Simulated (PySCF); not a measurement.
## `C#C[C@@H](SC)[S@](C)=O`, C5H8OS2

Molfile (atoms numbered from 1):
```
C5H8OS2
     RDKit          3D

 16 15  0  0  0  0  0  0  0  0999 V2000
   -2.6016   -1.6716   -0.0323 C   0  0  0  0  0  0  0  0  0  0  0  0
   -1.4573   -1.3164   -0.0033 C   0  0  0  0  0  0  0  0  0  0  0  0
   -0.1100   -0.8434    0.0310 C   0  0  1  0  0  0  0  0  0  0  0  0
    0.4157   -0.1731   -1.5852 S   0  0  0  0  0  0  0  0  0  0  0  0
    2.2153   -0.3090   -1.3828 C   0  0  0  0  0  0  0  0  0  0  0  0
    0.0275    0.4380    1.4434 S   0  0  0  0  0  4  0  0  0  0  0  0
   -0.9981    1.7163    0.6236 C   0  0  0  0  0  0  0  0  0  0  0  0
    1.4059    0.9279    1.3955 O   0  0  0  0  0  0  0  0  0  0  0  0
   -3.5938   -2.0102   -0.0557 H   0  0  0  0  0  0  0  0  0  0  0  0
    0.5868   -1.6374    0.3059 H   0  0  0  0  0  0  0  0  0  0  0  0
    2.5140    0.2110   -0.4786 H   0  0  0  0  0  0  0  0  0  0  0  0
    2.4985   -1.3579   -1.3489 H   0  0  0  0  0  0  0  0  0  0  0  0
    2.6542    0.1669   -2.2535 H   0  0  0  0  0  0  0  0  0  0  0  0
   -0.9768    2.6017    1.2500 H   0  0  0  0  0  0  0  0  0  0  0  0
   -0.5807    1.9357   -0.3545 H   0  0  0  0  0  0  0  0  0  0  0  0
   -2.0071    1.3303    0.5378 H   0  0  0  0  0  0  0  0  0  0  0  0
  1  2  3  0
  2  3  1  0
  3  4  1  0
  4  5  1  0
  3  6  1  0
  6  7  1  6
  6  8  2  0
  1  9  1  0
  3 10  1  1
  5 11  1  0
  5 12  1  0
  5 13  1  0
  7 14  1  0
  7 15  1  0
  7 16  1  0
M  END
```

Computed, not measured: TDDFT wB97X-D/def2-SVPD circular dichroism and optical rotation, one conformer, gas phase in PySCF. Geometry: GFN2-xTB.

The molecule is flexible and this is one conformer; a measurement averages over conformers.

Question: Draw the ECD and absorption spectra from the lowest 16 states, each a Gaussian of half-width 0.35 eV at 1/e height.

Answer: 
| E (eV) | λ (nm) | Δε (L mol⁻¹ cm⁻¹) | ε (L mol⁻¹ cm⁻¹) |
| --- | --- | --- | --- |
| 4.66 | 266 | +0.23 | 133 |
| 4.81 | 258 | +0.64 | 392 |
| 4.96 | 250 | +1.25 | 853 |
| 5.11 | 243 | +1.66 | 1490 |
| 5.26 | 236 | +1.35 | 2280 |
| 5.41 | 229 | +0.10 | 3170 |
| 5.56 | 223 | -1.95 | 3740 |
| 5.71 | 217 | -4.45 | 3610 |
| 5.86 | 211 | -6.87 | 3070 |
| 6.01 | 206 | -7.53 | 2690 |
| 6.16 | 201 | -2.76 | 2730 |
| 6.31 | 196 | +8.51 | 3100 |
| 6.46 | 192 | +18.32 | 3520 |
| 6.61 | 187 | +16.11 | 3640 |
| 6.76 | 183 | +3.42 | 3470 |
| 6.91 | 179 | -7.15 | 3390 |
| 7.06 | 176 | -8.21 | 3500 |
| 7.21 | 172 | -3.72 | 3360 |

Δε uses R in velocity form, ε uses f in length form. Only the states computed contribute, so the short-wavelength end is incomplete.

The sign of the CD band at 222 nm isn't settled: the length form gives the opposite one.

Run time: the PySCF run behind this (16 atoms in its input) took 3.8 min on one thread of Arm Neoverse N1, with a peak memory of 1.1 GiB. The host was shared with other jobs.
